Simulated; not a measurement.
Results of a calculation; reference values are marked as such.
All-electron atom: Ce4+ in [Kr] 4d10 4f1 5s1 5p6 (not the ground configuration).

Level of theory: non-relativistic Kohn-Sham, PBE, spin-polarised, spherical densities, point nucleus; open shells are filled with parallel spins first (spin-orbit coupling, left out, can overturn this in heavy ions); relativity is left out, which matters for an element this heavy (a radial shooting solver on a logarithmic mesh with Libxc functionals).

Energy parts (eV):
part                      energy
total                 -233078.29
kinetic                233004.23
electron-nucleus      -549681.13
Hartree                 89070.28
exchange-correlation    -5471.66

Orbitals (lengths in bohr, moments of r in powers of bohr; <r^-3> diverges for s and p1/2; r(max) is where P^2 peaks):
| orbital | occ. | eigenvalue (eV) | <r^2> | r(max) | <r^-3> | <r> |
|---|---|---|---|---|---|---|
| 1s up | 1 | -38339.68 | 0.0009166 | 0.01735 | - | 0.02618 |
| 1s down | 1 | -38339.60 | 0.0009166 | 0.01735 | - | 0.02618 |
| 2s up | 1 | -5994.567 | 0.01475 | 0.09545 | - | 0.1121 |
| 2s down | 1 | -5994.507 | 0.01475 | 0.09545 | - | 0.1121 |
| 2p up | 3 | -5671.840 | 0.01102 | 0.07446 | 6531 | 0.09528 |
| 2p down | 3 | -5671.779 | 0.01102 | 0.07446 | 6531 | 0.09528 |
| 3s up | 1 | -1320.404 | 0.09817 | 0.2688 | - | 0.2934 |
| 3s down | 1 | -1319.982 | 0.09813 | 0.2688 | - | 0.2934 |
| 3p up | 3 | -1180.915 | 0.09287 | 0.2557 | 1277 | 0.2833 |
| 3p down | 3 | -1180.519 | 0.09283 | 0.2557 | 1277 | 0.2833 |
| 3d up | 5 | -921.1730 | 0.07604 | 0.2062 | 212.8 | 0.2542 |
| 3d down | 5 | -920.8678 | 0.07599 | 0.2062 | 212.9 | 0.2541 |
| 4s up | 1 | -296.6412 | 0.5021 | 0.6213 | - | 0.6675 |
| 4s down | 1 | -295.6409 | 0.5017 | 0.6213 | - | 0.6673 |
| 4p up | 3 | -244.5642 | 0.5367 | 0.6315 | 274.3 | 0.6876 |
| 4p down | 3 | -243.5483 | 0.5361 | 0.6315 | 274.4 | 0.6872 |
| 4d up | 5 | -153.2357 | 0.6335 | 0.6508 | 37.93 | 0.7399 |
| 4d down | 5 | -152.1657 | 0.6318 | 0.6507 | 37.99 | 0.7390 |
| 4f up | 1 | -47.3910 | 1.173 | 0.6833 | 4.978 | 0.9701 |
| 4f down | 0 | -46.1663 | 1.175 | 0.6823 | 5.005 | 0.9695 |
| 5s up | 1 | -73.9372 | 2.633 | 1.417 | - | 1.536 |
| 5s down | 0 | -72.5092 | 2.662 | 1.420 | - | 1.544 |
| 5p up | 3 | -58.8959 | 3.163 | 1.530 | 46.18 | 1.680 |
| 5p down | 3 | -57.6144 | 3.215 | 1.538 | 45.16 | 1.693 |

The highest occupied level is 4f up at -47.391 eV. The configuration is held as typed, so some empty levels lie below it. Spin moment in Bohr magnetons: 2. Virial ratio -V/T = 2.00032. The spin density at the nucleus is 57.35 e/bohr^3 (1s 0.18, 2s 0.04, 3s -0.53, 4s 0.00, 5s 57.66).

Run time: the calculation behind this needed 0.28 s (wall time) on one thread (processor not recorded).
